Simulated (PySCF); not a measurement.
Successive ionisation energies of one element at GMP2 (screened spin-orbit), starting from the ion with 46 electrons. Calculated with PySCF 2.14, two-component X2C-1e (Gaussian nucleus, no Breit or QED terms), each ion in its own even-tempered basis; GMP2 freezes the deep shells of the larger ions and drops the highest virtual spinors; eV.

2206.8, 2270.4, 2337.6, 2408.7, 2477.1, 2543.9, 2664.4, 2733.2, 2807.7, 2877.1, 3147.3, 3218.6

Problem. Which element is it?

Solution. Radium (Ra, Z = 88); the list starts at Ra⁴²⁺. The hydrogenic estimate 13.606 eV × (q + 1)²/n² with q = 42 and n = 4 gives 1572.3 eV for the first entry, a lower bound because the other electrons screen the nucleus only in part.
